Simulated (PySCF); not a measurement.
# Highest orbital energy against ionisation energy along group 16

Calculated with PySCF 2.14, no spin-orbit coupling. Each cell gives −ε(HOMO) / ΔSCF in eV; NIST values include spin-orbit coupling, (s) semi-empirical, (t) theoretical.

| species | UHF | LDA | PBE | PBE0 | r2SCAN | NIST (lowest levels) |
| --- | --- | --- | --- | --- | --- | --- |
| O⁺ (x2c-TZVPPall with one added diffuse shell each of s, p, d type, spin-free X2C) | 36.204 / 34.574 | 26.426 / 35.575 | 26.358 / 35.271 | 28.971 / 35.307 | 27.289 / 35.477 | 35.121 |
| S⁺ (x2c-TZVPPall with one added diffuse shell each of s, p, d type, spin-free X2C) | 23.446 / 22.702 | 17.878 / 23.387 | 17.918 / 23.309 | 19.483 / 23.372 | 18.459 / 23.493 | 23.338 |
| Se⁺ (x2c-TZVPPall with one added diffuse shell each of s, p, d type, spin-free X2C) | 21.427 / 20.840 | 16.443 / 21.470 | 16.409 / 21.308 | 17.854 / 21.401 | 16.918 / 21.583 | 21.196 ± 0.01 |
| Te⁺ (x2c-TZVPPall with one added diffuse shell each of s, p, d, f type, spin-free X2C) | 18.830 / 18.350 | 14.613 / 18.938 | 14.532 / 18.748 | 15.794 / 18.850 | 14.983 / 18.983 | 18.6 ± 0.4 |
| Po⁺ (x2c-TZVPPall with one added diffuse shell each of s, p, d, f type, spin-free X2C) | 17.950 / 17.513 | 13.939 / 18.089 | 13.839 / 17.880 | 15.049 / 17.984 | 14.278 / 18.105 | 19.3 ± 1.7 (s) |

Q: How far is −ε(HOMO) from ΔSCF on average for each method, and why?

A: UHF 0.78 eV; LDA -5.63 eV; PBE -5.49 eV; PBE0 -3.95 eV; r2SCAN -5.14 eV. Hartree-Fock orbital energies lack relaxation and so exceed the ΔSCF value; semilocal functionals have convex E(N) from self-interaction, so their HOMO lies far too high; exact exchange moves hybrids part of the way back.
